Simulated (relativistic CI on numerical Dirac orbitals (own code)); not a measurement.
## Slater and spin-orbit integrals, Pa⁷⁹⁺

Calculated at this level of theory: Dirac-Coulomb-Breit CI, orbitals from a KLI potential per configuration, model QED (radiative potential, 1s self-energy scaled to tabulated hydrogen-like ionisation energies), unscaled Slater integrals (own radial code, finite nucleus).

Slater integrals F^k, G^k are unscaled and averaged over j, outside the closed core [Ne]; ζ comes from projecting the Hamiltonian with its Breit term on Σ l·s of the shell.

- 3s3p: G^1(3s,3p) = 892940, ζ(3p) = 5.4351e+06 cm⁻¹; <r>(3s) = 0.1385, <r^2>(3s) = 0.02206, <r>(3p) = 0.1384, <r^2>(3p) = 0.02233 (bohr units).
- 3p²: F^2(3p,3p) = 693220, ζ(3p) = 5.4355e+06 cm⁻¹; <r>(3p) = 0.1385, <r^2>(3p) = 0.02235 (bohr units).
- 3s3d: G^2(3s,3d) = 579980, ζ(3d) = 695840 cm⁻¹; <r>(3s) = 0.1386, <r^2>(3s) = 0.02207, <r>(3d) = 0.124, <r^2>(3d) = 0.01772 (bohr units).

Averages of the first 10 configurations, taken without configuration mixing, which lowers the lowest level and can move excited configurations by several eV; other configurations of the list can lie among them:

| Configuration | Parity | States | Average energy above the lowest level (eV) |
| --- | --- | --- | --- |
| 3s² | even | 1 | 4.4 |
| 3s3p | odd | 12 | 890.7 |
| 3p² | even | 15 | 1808.0 |
| 3s3d | even | 20 | 1622.3 |
| 3d² | even | 45 | 3256.2 |
| 3p3d | odd | 60 | 2526.2 |
| 3p4s | odd | 12 | 6285.0 |
| 3d4s | even | 20 | 7000.6 |
| 3s4s | even | 4 | 5376.7 |
| 3s4p | odd | 12 | 5749.7 |

Timing: the run behind this needed 0.84 s on one thread (processor not recorded).
